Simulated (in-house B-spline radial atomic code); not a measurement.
Orbital energies and mean radii along the 32-electron series, configuration [Ar] 3d10 4s2 4p2. The effective charge is n√(-2ε), a non-relativistic measure. Computed with a radial B-spline atomic code at the basis-set limit: Dirac-Hartree-Fock, average of the configuration, finite nuclei.

| ion | Z | energy of 3s1/2 (Eh) | mean radius of 3s1/2 (bohr) | energy of 4p3/2 (Eh) | mean radius of 4p3/2 (bohr) | energy of 4s1/2 (Eh) | mean radius of 4s1/2 (bohr) | effective charge of 3s1/2 |
| --- | --- | --- | --- | --- | --- | --- | --- | --- |
| Ra56+ | 88 | -291 | 0.15421 | -126.59 | 0.32481 | -140.7 | 0.3074 | 72.373 |
| Ac57+ | 89 | -300.69 | 0.15169 | -130.77 | 0.31987 | -145.56 | 0.30224 | 73.57 |
| Th58+ | 90 | -310.6 | 0.14922 | -135.01 | 0.31507 | -150.52 | 0.29722 | 74.771 |
| Pa59+ | 91 | ? | ? | ? | ? | ? | ? | ? |
| U60+ | 92 | -331.07 | 0.14443 | -143.7 | 0.30586 | -160.75 | 0.28753 | 77.196 |
| Np61+ | 93 | -341.65 | 0.14211 | -148.15 | 0.30145 | -166.03 | 0.28286 | 78.42 |
| Pu62+ | 94 | -352.44 | 0.13984 | -152.68 | 0.29715 | -171.41 | 0.2783 | 79.649 |
| Am63+ | 95 | ? | ? | ? | ? | ? | ? | ? |
| Cm64+ | 96 | -374.78 | 0.13542 | -161.94 | 0.28888 | -182.52 | 0.26947 | 82.134 |
| Bk65+ | 97 | -386.32 | 0.13327 | -166.68 | 0.2849 | -188.25 | 0.26521 | 83.389 |
| Cf66+ | 98 | -398.1 | 0.13116 | -171.49 | 0.28102 | -194.09 | 0.26103 | 84.652 |
| Es67+ | 99 | -410.16 | 0.12909 | -176.37 | 0.27724 | -200.05 | 0.25694 | 85.923 |
| Fm68+ | 100 | ? | ? | ? | ? | ? | ? | ? |
| Md69+ | 101 | -435.06 | 0.12506 | -186.35 | 0.26995 | -212.35 | 0.24901 | 88.494 |
| No70+ | 102 | -447.94 | 0.1231 | -191.46 | 0.26643 | -218.69 | 0.24517 | 89.794 |
| Lr71+ | 103 | -461.1 | 0.12117 | -196.63 | 0.263 | -225.16 | 0.2414 | 91.103 |

(1) Fill in the row of Pa59+.

(2) Fill in the row of Am63+.

(3) Fill in the row of Fm68+.

(4) How does the screening of 3s1/2 change?

## Answers

(1) energy of 3s1/2 (Eh): -320.73; mean radius of 3s1/2 (bohr): 0.1468; energy of 4p3/2 (Eh): -139.32; mean radius of 4p3/2 (bohr): 0.3104; energy of 4s1/2 (Eh): -155.58; mean radius of 4s1/2 (bohr): 0.29231; effective charge of 3s1/2: 75.981.

(2) energy of 3s1/2 (Eh): -363.49; mean radius of 3s1/2 (bohr): 0.13761; energy of 4p3/2 (Eh): -157.27; mean radius of 4p3/2 (bohr): 0.29296; energy of 4s1/2 (Eh): -176.91; mean radius of 4s1/2 (bohr): 0.27384; effective charge of 3s1/2: 80.887.

(3) energy of 3s1/2 (Eh): -422.47; mean radius of 3s1/2 (bohr): 0.12706; energy of 4p3/2 (Eh): -181.33; mean radius of 4p3/2 (bohr): 0.27355; energy of 4s1/2 (Eh): -206.14; mean radius of 4s1/2 (bohr): 0.25294; effective charge of 3s1/2: 87.204.

(4) Z less the effective charge goes from 15.63 at Z = 88 to 11.90 at Z = 103; as the effective charge is taken from the energy by the non-relativistic formula, relativistic binding enters this too.

Run times: 16 timed runs behind this took 0.4 to 1.2 s of wall time each (median 0.61 s), on one thread (processor not recorded).
